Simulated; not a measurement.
The numbers below are computed, except where a source is named.
Species: Sg. Configuration: [Rn] 5f14 6d3 7s2 6f1 (not the ground configuration).

Level of theory: Dirac Kohn-Sham, PBE, spin-unpolarised, spherical densities, finite nucleus; open shells fill j = l - 1/2 first; Fermi nuclear charge, rms radius 5.97 fm (estimated from 0.836 A^(1/3) + 0.57 fm) (a radial shooting solver on a logarithmic mesh with Libxc functionals).

Energy parts (hartree):
part                        energy
total                  -40745.4343
kinetic                 54957.5431
electron-nucleus      -109857.1644
Hartree                 14782.8058
exchange-correlation     -628.6187

Orbitals (lengths in bohr, moments of r in powers of bohr):
1s1/2: occ. 2; eigenvalue (hartree) -6068.144; <r> 0.01088; small-component weight 1.79e-01
2s1/2: occ. 2; eigenvalue (hartree) -1200.889; <r> 0.04470; small-component weight 4.35e-02
2p1/2: occ. 2; eigenvalue (hartree) -1166.681; <r> 0.03523; small-component weight 4.40e-02
2p3/2: occ. 4; eigenvalue (hartree) -873.7639; <r> 0.04757; small-component weight 3.45e-02
3s1/2: occ. 2; eigenvalue (hartree) -316.5854; <r> 0.1176; small-component weight 1.52e-02
3p1/2: occ. 2; eigenvalue (hartree) -300.2163; <r> 0.1093; small-component weight 1.53e-02
3p3/2: occ. 4; eigenvalue (hartree) -230.2960; <r> 0.1313; small-component weight 1.25e-02
3d3/2: occ. 4; eigenvalue (hartree) -204.6358; <r> 0.1122; small-component weight 1.24e-02
3d5/2: occ. 6; eigenvalue (hartree) -191.8892; <r> 0.1184; small-component weight 1.17e-02
4s1/2: occ. 2; eigenvalue (hartree) -87.46982; <r> 0.2528; small-component weight 5.83e-03
4p1/2: occ. 2; eigenvalue (hartree) -79.63630; <r> 0.2488; small-component weight 5.74e-03
4p3/2: occ. 4; eigenvalue (hartree) -60.16818; <r> 0.2898; small-component weight 4.66e-03
4d3/2: occ. 4; eigenvalue (hartree) -47.90365; <r> 0.2820; small-component weight 4.44e-03
4d5/2: occ. 6; eigenvalue (hartree) -44.58509; <r> 0.2933; small-component weight 4.20e-03
4f5/2: occ. 6; eigenvalue (hartree) -28.43896; <r> 0.2738; small-component weight 3.85e-03
4f7/2: occ. 8; eigenvalue (hartree) -27.48675; <r> 0.2791; small-component weight 3.76e-03
5s1/2: occ. 2; eigenvalue (hartree) -21.36586; <r> 0.5067; small-component weight 2.12e-03
5p1/2: occ. 2; eigenvalue (hartree) -17.99172; <r> 0.5181; small-component weight 2.01e-03
5p3/2: occ. 4; eigenvalue (hartree) -12.68713; <r> 0.6018; small-component weight 1.58e-03
5d3/2: occ. 4; eigenvalue (hartree) -7.76281; <r> 0.6470; small-component weight 1.35e-03
5d5/2: occ. 6; eigenvalue (hartree) -6.99201; <r> 0.6741; small-component weight 1.26e-03
5f5/2: occ. 6; eigenvalue (hartree) -1.39318; <r> 0.8528; small-component weight 8.01e-04
5f7/2: occ. 8; eigenvalue (hartree) -1.25728; <r> 0.8769; small-component weight 7.63e-04
6s1/2: occ. 2; eigenvalue (hartree) -3.54468; <r> 1.084; small-component weight 5.54e-04
6p1/2: occ. 2; eigenvalue (hartree) -2.45141; <r> 1.182; small-component weight 4.64e-04
6p3/2: occ. 4; eigenvalue (hartree) -1.52934; <r> 1.441; small-component weight 3.10e-04
6d3/2: occ. 3; eigenvalue (hartree) -0.39070; <r> 2.097; small-component weight 1.41e-04
6d5/2: occ. 0; eigenvalue (hartree) -0.33355; <r> 2.256; small-component weight 1.21e-04
6f5/2: occ. 1; eigenvalue (hartree) -0.01582; <r> 17.05; small-component weight 9.26e-07
6f7/2: occ. 0; eigenvalue (hartree) -0.01581; <r> 17.05; small-component weight 9.27e-07
7s1/2: occ. 2; eigenvalue (hartree) -0.44717; <r> 2.817; small-component weight 7.84e-05

The highest occupied level is 6f5/2 at -0.430 eV. The configuration is held as typed, so some empty levels lie below it. The density falls to 0.001 e/bohr^3 at r = 4.44 bohr. Summed over all electrons, <r^2> = 389.1 bohr^2, which gives a Langevin (diamagnetic) susceptibility term of -308 x 10^-6 cm^3/mol.

The calculation behind this took 0.32 s on one thread (processor not recorded).
